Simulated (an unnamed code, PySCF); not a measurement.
Pulling on the N2–H5 bond in aminoborane (SMILES BN) (multiplicity 1 held, fragments rigid). Energies count from the point at 1.007 Å.
Geometry at that point (charge 0, multiplicity 1):
```xyz
6

B     -0.77598     0.04477    -0.00303
N      0.60928    -0.03515     0.00238
H     -1.41382    -0.96287    -0.03106
H     -1.29389     1.11910     0.02047
H      1.20971     0.77280     0.02532
H      1.11297    -0.90681    -0.01625
```

Restricted levels (R-, RO-) in cc, def2 and unpolarised 6-31G sets keep to the state of the molecule at rest. U- levels take the lowest unrestricted solution at each point, which mixes spins at long bonds. Active spaces are followed from a long bond inwards. Curves can end on different states.

Frozen-core correlation. Rows in 3-21G, 6-31G* carry no dispersion term and start afresh at each structure (6-31G* with six Cartesian d functions). MP2/6-31G* freezes PySCF's default core.

Codes used: unnamed code (Gaussian orbitals); PySCF for 3-21G rows, 6-31G* rows.

```csv
level,energy at R = 3.222 Å (kcal/mol)
R-HF/3-21G,226.39
U-PBE/cc-pVTZ,121.92
U-r2SCAN/cc-pVTZ,122.67
R-B3LYP/6-31G*,162.89
R-wB97X-V/cc-pVTZ,(withheld)
R-MP2/6-31G*,(withheld)
R-CCSD(T)/cc-pVTZ,121.37
U-CCSD(T)/cc-pVTZ,128.35
"FIC-MRCISD on CASSCF(2,2)/cc-pVTZ",128.40
```

At this length R-CCSD(T) falls below U-CCSD(T) and FIC-MRCISD, which is a failure of coupled cluster on a closed-shell reference at a broken bond and not the bond's true energy.

Question: Fill in the missing entries.

Answer: 
- R-wB97X-V/cc-pVTZ, energy at R = 3.222 Å (kcal/mol): 188.75
- R-MP2/6-31G*, energy at R = 3.222 Å (kcal/mol): 146.92

Doubts at one or more of the structures used: a restricted determinant that unrestricted orbitals would lower (R-HF/3-21G, R-B3LYP/6-31G*, R-wB97X-V/cc-pVTZ, R-MP2/6-31G*, R-CCSD(T)/cc-pVTZ); a spin-contaminated determinant (U-PBE/cc-pVTZ, U-r2SCAN/cc-pVTZ, U-CCSD(T)/cc-pVTZ); other coupled-cluster roots lie near (R-CCSD(T)/cc-pVTZ).

The unnamed code is a first-principles code.
